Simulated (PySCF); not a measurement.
Br$_{3}$Sn (SMILES [Br][Sn]([Br])[Br]), doublet, at a GFN2-xTB geometry (such geometries of metal compounds can be far from the true shape) (the spin is typed, not shown lowest) (core potentials on Sn).

The PySCF input:
```python
from pyscf import gto, scf, dft

mol = gto.M(
    atom='''
Sn   -0.30559618    0.27078947    0.55707516
Br   -1.69678763   -1.64465708   -0.53914098
Br    0.10094843    2.02068988   -1.33464601
Br    2.03240517   -0.76287491    1.07796533
''',
    basis='def2-svp',
    ecp={'Sn': 'def2-svp'},
    spin=1,
    verbose=4,
)

mf = dft.UKS(mol)
mf.xc = 'pbe0'
mf.grids.atom_grid = (99, 590)
mf.grids.prune = None
mf.kernel()
```

What does this run give for the Mulliken (on the basis functions themselves) charges in atom order, nuclear repulsion energy, total energy, <S^2>?


```
Item                                                                                                   Result
------------------------------------------------------------------  -----------------------------------------
Mulliken (on the basis functions themselves) charges in atom order  Sn1 0.75, Br2 -0.25, Br3 -0.25, Br4 -0.25
nuclear repulsion energy                                                                          936.1261 Eh
total energy                                                                                    -7935.0665 Eh
<S^2>                                                                                                   0.757
```

These values belong to the state on which the SCF converged, which isn't shown to be the lowest.
